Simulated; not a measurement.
The numbers below are computed, except where a source is named.
Bk3+, 94 electrons, occupied as [Rn] 5f8. Code: a radial shooting solver on a logarithmic mesh with Libxc functionals. Model: scalar-relativistic Kohn-Sham, LDA (Slater exchange, Perdew-Wang correlation), spin-polarised, spherical densities, point nucleus; open shells are filled with parallel spins first (spin-orbit coupling, left out, can overturn this in heavy ions).

Unscreened Slater integrals over Kohn-Sham orbitals (eV). They are taken over the spin-up orbitals. Empty in this configuration: 7s.

F0(5f,5f): 21.526
F2(5f,5f): 10.690
F4(5f,5f): 6.9736
F6(5f,5f): 5.1168
F0(5f,6p): 17.127
F2(5f,6p): 7.5950
G2(5f,6p): 4.9584
G4(5f,6p): 3.6744
F0(5f,6s): 19.730
G3(5f,6s): 6.2111
F0(5f,7s): 10.249
G3(5f,7s): 0.70523
F0(6p,6p): 15.172
F2(6p,6p): 8.3161
F0(6p,6s): 16.585
G1(6p,6s): 10.223
F0(6p,7s): 9.8070
G1(6p,7s): 1.1767
F0(6s,6s): 18.710
F0(6s,7s): 10.101
G0(6s,7s): 0.50106
F0(7s,7s): 8.2038

Derived for the open shells (J is the average intra-shell exchange parameter used in DFT+U). 5f: F4/F2 = 0.652, F6/F2 = 0.479, J = (286 F2 + 195 F4 + 250 F6)/6435 = 0.8852 eV.

The run behind this took 0.32 s (wall time) on one thread (processor not recorded).
